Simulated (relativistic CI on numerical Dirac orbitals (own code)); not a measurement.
**Bk⁴⁷⁺: sensitivity of the levels to the model**

Base calculation: Dirac-Coulomb-Breit CI, orbitals from a KLI potential per configuration, model QED, unscaled Slater integrals.

CI space (outside the closed core [Ar] 3d10): 4s²4p⁶4d¹⁰4f⁴, 4s²4p⁶4d¹⁰4f³5s, 4s²4p⁵4d¹⁰4f⁵, 4s²4p⁶4d¹⁰4f²5s², 4s4p⁶4d¹⁰4f⁵, 4s²4p⁶4d¹⁰4f²5s5p, 4s²4p⁶4d¹⁰4f³5d, 4s²4p⁶4d¹⁰4f²5p², 4s²4p⁶4d⁹4f³5s², 4s²4p⁶4d¹⁰4f³6s. Levels of other configurations are missing.

Variants: (1) configuration mixing switched off; (2) non-relativistic limit. Shifts of the energy above 4s²4p⁶4d¹⁰4f⁴ ⁵I4, in cm⁻¹, for the lowest level and the first level of each name with at least 55 % of one term (blank where a level changes its place among those of its configuration and J or its character, or is not in the variant):

| Level | Base | Δ(1) | Δ(2) |
| --- | --- | --- | --- |
| 4s²4p⁶4d¹⁰4f⁴ ⁵I4 | 0 | 0 | 0 |
| 4s²4p⁶4d¹⁰4f⁴ ⁵I5 | 123260 | -365 | -123260 |
| 4s²4p⁶4d¹⁰4f⁴ ³P0 | 158637 | +2601 | -58281 |
| 4s²4p⁶4d¹⁰4f⁴ ⁵F1 | 165482 | +755 | -113951 |
| 4s²4p⁶4d¹⁰4f⁴ ⁵D1 | 272178 | +2829 |  |
| 4s²4p⁶4d¹⁰4f⁴ ³P1 | 338716 | +1390 | -238360 |
| 4s²4p⁶4d¹⁰4f⁴ ³M9 | 344173 | -485 |  |
| 4s²4p⁶4d¹⁰4f⁴ ³L8 | 347032 | -182 | -254653 |

At this charge energies of transitions that change n are usually good to better than 1 %, and those within a shell (Δn = 0) to a few per cent.

Ionisation energy from the two ground configurations alone: base 2437.79 eV. The NIST ASD value (theoretical) is 2410 eV.

LS names give the leading component of a level, which can be under half, so a name can repeat, a term be missing and a line seem to break the LS rules.

Cost: 3 timed runs behind this needed 1.8 to 2.5 s of wall time each, on one thread (processor not recorded).
